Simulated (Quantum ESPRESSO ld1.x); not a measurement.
Pa III, configuration [Rn] 5f2 6d1. Calculated with ld1.x of Quantum ESPRESSO 7.5: scalar-relativistic Kohn-Sham, LDA (Slater exchange, Perdew-Zunger correlation), spin-polarised, spherical densities, point nucleus, Perdew-Zunger self-interaction correction; open shells are filled with parallel spins first. Some entries of the table are withheld. Estimate them.

| orbital | occ. | eigenvalue (eV) | r(max) (bohr) |
|---|---|---|---|
| 1s down | 1 | -113766.923 | 0.0083 |
| 1s up | 1 | -113766.921 | 0.0083 |
| 2s up | 1 | -21205.001 | 0.049 |
| 2s down | 1 | -21204.980 | 0.049 |
| 2p up | 3 | -17741.288 | 0.042 |
| 2p down | 3 | -17741.270 | 0.042 |
| 3s up | 1 | -5360.734 | 0.139 |
| 3s down | 1 | -5360.577 | 0.139 |
| 3p up | 3 | -4387.954 | 0.141 |
| 3p down | 3 | -4387.792 | 0.141 |
| 3d up | 5 | -3543.623 | 0.116 |
| 3d down | 5 | -3543.489 | 0.116 |
| 4s up | 1 | -1376.284 | 0.309 |
| 4s down | 1 | -1376.154 | 0.309 |
| 4p up | 3 | -1056.725 | 0.332 |
| 4p down | 3 | -1056.605 | 0.332 |
| 4d up | 5 | -732.582 | 0.335 |
| 4d down | 5 | -732.452 | 0.335 |
| 4f up | 7 | -389.613 | 0.290 |
| 4f down | 7 | -389.437 | 0.290 |
| 5s up | 1 | -320.614 | 0.645 |
| 5s down | 1 | -320.046 | 0.645 |
| 5p up | 3 | -221.455 | 0.715 |
| 5p down | 3 | -220.726 | 0.715 |
| 5d up | 5 | -116.257 | 0.813 |
| 5d down | 5 | -115.342 | 0.813 |
| 6s up | 1 | -65.019 | 1.38 |
| 6s down | 1 | -63.835 | 1.38 |
| 6p up | 3 | -40.489 | 1.64 |
| 6p down | 3 | -39.350 | 1.64 |
| 5f up | 2 | (1) | 1.11 |
| 5f down | 0 | (2) | 1.11 |
| 6d up | 1 | -17.683 | (3) |
| 6d down | 0 | -16.704 | (4) |

Answer. 
(1) 5f up eigenvalue (eV): -21.988
(2) 5f down eigenvalue (eV): -20.843
(3) 6d up r(max) (bohr): 2.34
(4) 6d down r(max) (bohr): 2.36

Cost: the run behind this took 7.6 s of wall time on one thread (processor not recorded).
